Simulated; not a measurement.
Reactions of C₃H₆BF, SMILES `BC=C(C)F`.

Calculated with an electronic-structure code (gas phase, PBE0-D4/def2-TZVP geometries, no zero-point term in ΔE). CCSD(T)/CBS adds triple-zeta CCSD(T) − MP2 to the extrapolated MP2 energy (def2 sets, frozen cores). This one scheme is used for every species. Double bonds are as drawn, so ΔE can hold a change between cis and trans. Functionals use def2-TZVPP. For As, Ge outer-core shells are correlated without core-valence functions, which leaves a few kJ/mol of doubt a bond. Scalar relativity is left out up to krypton. Each species was taken in one conformer, which may not be the lowest. Close contacts that the SMILES don't draw, and that count in the energies: O···B 1.66 Å in `BC(C)(C)O`.

```csv
reaction,CCSD(T)/CBS(def2) (kcal/mol)
`B/C=C(/C)F` + `N=CO` → `BN=CO` + `C=C(C)F`,-16.5
`B/C=C(/C)F` + `N[AsH2]` → `B[AsH]N` + `C=C(C)F`,3.4
`B/C=C(/C)F` + `N=C([SiH3])S` → `BSC(=N)[SiH3]` + `C=C(C)F`,?
`B/C=C(/C)F` + `CB(N)N` → `BNB(C)N` + `C=C(C)F`,-23.5
`B/C=C(/C)F` + `BCN=C=C` → `BN=C=C` + `BC/C=C(/C)F`,?
`B/C=C(/C)F` + `BC(C)(C)O` → `BC(B)(C)O` + `C/C=C(/C)F`,12.1
`B/C=C(/C)F` + H–F → `C/C(F)=C\F` + BH₃,34.8
`B/C=C(/C)F` + `O[SiH2][GeH3]` → `BO[SiH2][GeH3]` + `C=C(C)F`,?
`B/C=C(/C)F` + `CC=N` → `BN=CC` + `C=C(C)F`,-20.1
`B/C=C(/C)F` + NH₃ → `C/C(F)=C/N` + BH₃,23.9
```

(1) Fill in the missing values. (An estimate is asked.)

Largest T1 diagnostic: 0.017, for `BN=C=C`.

Results:

(1) Computed: `B/C=C(/C)F` + `N=C([SiH3])S` → `BSC(=N)[SiH3]` + `C=C(C)F`: -15.3 kcal/mol; `B/C=C(/C)F` + `BCN=C=C` → `BN=C=C` + `BC/C=C(/C)F`: -29.6 kcal/mol; `B/C=C(/C)F` + `O[SiH2][GeH3]` → `BO[SiH2][GeH3]` + `C=C(C)F`: -25.3 kcal/mol.

Wall times of runs on species here (2 to 14 atoms): PBE0-D4/def2-TZVPP single point (25 runs), 0.15 to 7 s each; PBE0-D4/def2-TZVP vibrational analysis (21 runs), 1.2 s to 3.3 min each. They ran on 2 to 4 threads of various AMD EPYC, Arm Neoverse and Intel Xeon processors (where recorded). Some hosts were shared with other jobs. The program was a development build.
